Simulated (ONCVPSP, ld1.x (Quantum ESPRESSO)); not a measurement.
Pseudopotentials across the periodic table

Generated with ld1.x 7.5 (TM, RRKJ, ultrasoft, PAW), atompaw 4.2 or ONCVPSP 4.0.1. The cutoff is in Ry: for ld1.x and atompaw files where the sum of valence levels is converged to 10 mRy in a Bessel basis, for ONCV files where the hardest occupied wave has 1 mHa per electron of residual kinetic energy. The error is the largest all-electron minus pseudo excitation energy over each file’s own test configurations (ionisations up to +4, promotions, holes and added fractions of an electron), all of which were solved. The labels leave out finer settings (local radius, basis sizes, second energies), which also bear on the numbers. Spin-polarised tests are not counted. The rows are a selection from randomly drawn settings: files with unsolved tests, undetermined cutoffs or missed reference levels are left out.

A true bound ghost makes a file unfit for plane-wave use even where its test errors are small: the radial tests pick states by their node count and pass the ghost by.

| element | potential | cutoff (Ry) | largest error (meV) | bound ghosts |
| --- | --- | --- | --- | --- |
| He | RRKJ, PBEsol, scalar-relativistic, rc 0.40 (s), local s, core correction no, reference 1s2 | 230 | -0.5 | none |
| Zr | ONCV, PBE, scalar-relativistic, rc 2.20/1.55/1.75 (spd), local smoothed, core correction yes, reference 4s2 4p6 4d2 5s0.5, qcut 6.3/5.8/4.8, projectors 2/2/2 | 103 | -7.6 | none |
| Nb | ONCV, PBEsol, scalar-relativistic, rc 1.55/1.40/2.00 (spd), local smoothed, core correction yes, reference 4s2 4p6 4d2, qcut 8.2/5.4/7.4, projectors 2/2/2 | 113 | -23 | none |
| Mo | TM, PBE, scalar-relativistic, rc 2.05/1.30/1.95 (spd), local s, core correction no, reference 4p6 4d5 5s0 5p0 | 80 | -479 | none |
| Sn | TM, LDA (PZ), scalar-relativistic, rc 2.00/2.40 (sp), local smoothed, core correction yes, reference 5s1 5p0 | 15 | -193 | none |
| Te | ONCV, PBEsol, scalar-relativistic, rc 1.30/1.40/0.90 (spd), local smoothed, core correction no, reference 4s2 4p6 4d10 5s2 5p4, qcut 11.8/10.2/11.4, projectors 2/2/1 | 109 | -154 | s |
| Po | TM, PBEsol, scalar-relativistic, rc 1.90/2.35/2.50 (spd), local p, core correction no, reference 6s2 6p3.5 | 30 | -64 | none |

Question: Fill in the row for O: TM, PBE, non-relativistic, rc 0.85/0.95/0.90 (spd), local p, core correction yes, reference 2s1 2p5.

Answer: cutoff 120 Ry, largest error +738 meV, bound ghosts: none.

Question: Fill in the row for Ce: ONCV, LDA (Perdew-Wang 92), fully relativistic, rc 2.85/2.50/3.25/1.20 (spdf), local smoothed, core correction yes, reference 4f1 5s2 5p6 5d1 6s1, qcut 3.2/4.4/3.9/14.3, projectors 2/2/2/2.

Answer: cutoff 169 Ry, largest error +324 meV, bound ghosts: s.

Run times: 9 timed runs behind this needed 0.82 to 9.1 s of wall time each (median 3.9 s), on one thread (processor not recorded).
